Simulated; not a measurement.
Species: the calcium ion Ca9+. Configuration: [Ne] 3s1 (the NIST ground configuration). Calculated with a radial shooting solver on a logarithmic mesh with Libxc functionals: Dirac Kohn-Sham, PBE, spin-unpolarised, spherical densities, finite nucleus; Fermi nuclear charge, rms radius 3.4776 fm.

Normalised radial functions P(r) = r R(r) (large component), r in bohr:

r,2p3/2,3p3/2
0.002797,0.0020,0.0009
0.003129,0.0024,0.0011
0.003528,0.0031,0.0014
0.003946,0.0039,0.0017
0.004413,0.0048,0.0022
0.004936,0.0060,0.0027
0.005566,0.0075,0.0034
0.006225,0.0094,0.0042
0.006963,0.0116,0.0052
0.007788,0.0144,0.0065
0.008711,0.0179,0.0080
0.009822,0.0225,0.0101
0.01099,0.0278,0.0125
0.01229,0.0343,0.0154
0.01374,0.0422,0.0190
0.0155,0.0527,0.0237
0.01733,0.0647,0.0291
0.01939,0.0793,0.0356
0.02169,0.0970,0.0435
0.02426,0.1183,0.0530
0.02735,0.1458,0.0654
0.03059,0.1767,0.0792
0.03421,0.2133,0.0955
0.03827,0.2565,0.1148
0.04315,0.3110,0.1390
0.04826,0.3705,0.1653
0.05398,0.4388,0.1954
0.06038,0.5167,0.2296
0.06753,0.6044,0.2677
0.07614,0.7091,0.3128
0.08517,0.8162,0.3583
0.09526,0.9310,0.4060
0.1066,1.0516,0.4548
0.1201,1.1838,0.5058
0.1344,1.3058,0.5497
0.1503,1.4217,0.5868
0.1681,1.5257,0.6131
0.188,1.6115,0.6244
0.212,1.6759,0.6145
0.2371,1.7040,0.5800
0.2652,1.6963,0.5171
0.2967,1.6499,0.4229
0.3345,1.5570,0.2862
0.3741,1.4328,0.1268
0.4185,1.2786,-0.0588
0.4681,1.1028,-0.2626
0.5236,0.9161,-0.4734
0.5903,0.7173,-0.6909
0.6603,0.5442,-0.8693
0.7385,0.3921,-1.0072
0.826,0.2667,-1.0912
0.9314,0.1644,-1.1115
1.042,0.0971,-1.0633
1.165,0.0528,-0.9574
1.303,0.0263,-0.8095
1.458,0.0118,-0.6402
1.644,0.0044,-0.4591
1.838,0.0015,-0.3096
2.056,0.0005,-0.1908
2.3,0.0001,-0.1065
2.593,0.0000,-0.0505
2.9,0.0000,-0.0222
3.244,0.0000,-0.0085

2p3/2: eigenvalue -527.38 eV, 0 radial nodes, <r> = 0.323 bohr, 90 % of the charge inside 0.531 bohr. 3p3/2 (empty): eigenvalue -178.74 eV, 1 radial node at r = 0.404 bohr, <r> = 0.992 bohr, 90 % of the charge inside 1.47 bohr.

Timing: the run behind this took 0.07 s (wall time) on one thread (processor not recorded).
